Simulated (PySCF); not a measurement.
Method: PySCF, delta-SCF UKS SCAN, pcX-2 on the ionised atom, pcseg-1 elsewhere, spin-free X2C. Geometries: GFN2-xTB; isolated species, one conformer each. Kα1 is taken as the energy difference of the 1s-hole and 2p3/2-hole states at the ground state's geometry. The 2p values add to the ΔSCF energy of one spin-free hole a correction within the shell (spin–orbit coupling, ligand field).

```tsv
site	Si 2p3/2 (eV)
silicon in `C=C[C@H](F)[SiH3]`	106.83
Si4 in `[CH2:1]=[CH:2][Si@H:3]([SiH3:4])[Cl:5]`	106.60
silicon in `C=CC[SiH2]F`	107.78
```

Problem. What are the Si 1s binding energies, and the Kα1 emission energies that follow?

Solution. 
```csv
site,bonded to,1s (eV),2p3/2 (eV),Kα1 = 1s − 2p3/2 (eV)
Si4 in `[CH2:1]=[CH:2][Si@H:3]([SiH3:4])[Cl:5]`,3 H and Si,1846.24,106.60,1739.64
silicon in `C=C[C@H](F)[SiH3]`,C and 3 H,1846.52,106.83,1739.69
silicon in `C=CC[SiH2]F`,"F, C and 2 H",1847.64,107.78,1739.86
```

Ranges: 1s 1.40 eV, 2p3/2 1.18 eV, Kα1 0.22 eV. A straight-line fit of 1s on 2p3/2 has slope 1.18.

Cost: 3 timed runs behind this (inputs of 12 atoms) needed 82 s to 1.8 min of wall time each, on one thread of Arm Neoverse N1. The hosts were shared with other jobs, which can slow a run.
